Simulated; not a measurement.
Values are calculated unless marked as measured or tabulated.
Ionisation ladder of tungsten, from W XVI to W XXV. Each ion is in the ground configuration listed by NIST, and IE = E(next ion) - E(this ion). Level of theory: Dirac Kohn-Sham, BLYP, spin-unpolarised, spherical densities, finite nucleus; open shells fill j = l - 1/2 first; Fermi nuclear charge, rms radius 5.3658 fm (a radial shooting solver on a logarithmic mesh with Libxc functionals).

[
 {"species": "W XVI", "configuration": "[Kr] 4d10 4f11 5s2", "IE, Delta-SCF (eV)": "367.13", "<r> HOMO (bohr)": "0.534", "IE, NIST (eV)": "362", "kind": "semi-emp.", "error (eV)": "+5.2"},
 {"species": "W XVII", "configuration": "[Kr] 4d10 4f11 5s1", "IE, Delta-SCF (eV)": "391.44", "<r> HOMO (bohr)": "0.529", "IE, NIST (eV)": "388", "kind": "semi-emp.", "error (eV)": "+3.5"},
 {"species": "W XVIII", "configuration": "[Kr] 4d10 4f11", "IE, Delta-SCF (eV)": "422.08", "<r> HOMO (bohr)": "0.525", "IE, NIST (eV)": "421", "kind": "semi-emp.", "error (eV)": "+1.4"},
 {"species": "W XIX", "configuration": "[Kr] 4d10 4f10", "IE, Delta-SCF (eV)": "462.04", "<r> HOMO (bohr)": "0.515", "IE, NIST (eV)": "462", "kind": "semi-emp.", "error (eV)": "-0.1"},
 {"species": "W XX", "configuration": "[Kr] 4d10 4f9", "IE, Delta-SCF (eV)": "503.29", "<r> HOMO (bohr)": "0.504", "IE, NIST (eV)": "503", "kind": "semi-emp.", "error (eV)": "+0.7"},
 {"species": "W XXI", "configuration": "[Kr] 4d10 4f8", "IE, Delta-SCF (eV)": "545.80", "<r> HOMO (bohr)": "0.495", "IE, NIST (eV)": "543", "kind": "semi-emp.", "error (eV)": "+2.4"},
 {"species": "W XXII", "configuration": "[Kr] 4d10 4f7", "IE, Delta-SCF (eV)": "589.54", "<r> HOMO (bohr)": "0.486", "IE, NIST (eV)": "595", "kind": "semi-emp.", "error (eV)": "-5.0"},
 {"species": "W XXIII", "configuration": "[Kr] 4d10 4f6", "IE, Delta-SCF (eV)": "638.01", "<r> HOMO (bohr)": "0.473", "IE, NIST (eV)": "641", "kind": "semi-emp.", "error (eV)": "-2.6"},
 {"species": "W XXIV", "configuration": "[Kr] 4d10 4f5", "IE, Delta-SCF (eV)": "684.41", "<r> HOMO (bohr)": "0.465", "IE, NIST (eV)": "686", "kind": "semi-emp.", "error (eV)": "-1.2"},
 {"species": "W XXV", "configuration": "[Kr] 4d10 4f4", "IE, Delta-SCF (eV)": "731.97", "<r> HOMO (bohr)": "0.458", "IE, NIST (eV)": "734", "kind": "semi-emp.", "error (eV)": "-2.1"}
]

Reference values: NIST Atomic Spectra Database (exp. = measured, semi-emp. = semi-empirical, theory = theoretical value adopted there). Errors are taken from the NIST values before rounding. The ionisation energy per charge of the ion left behind rises most, in proportion, at W XIX ([Kr] 4d10 4f10), from 23.449 to 24.318 eV. Against the entries that are not theoretical the mean signed error is +0.2 % and the largest +1.4 %. Spin polarisation and multiplet splitting are left out, so open shells lie too high by an amount that depends on their filling.

Beside tabulated values, note that spin-unpolarised runs miss the spin-polarisation part of the exchange energy of open shells.

Run times: 11 timed runs behind this took 0.1 to 3.1 s of wall time each (median 0.12 s), on one thread (processor not recorded).
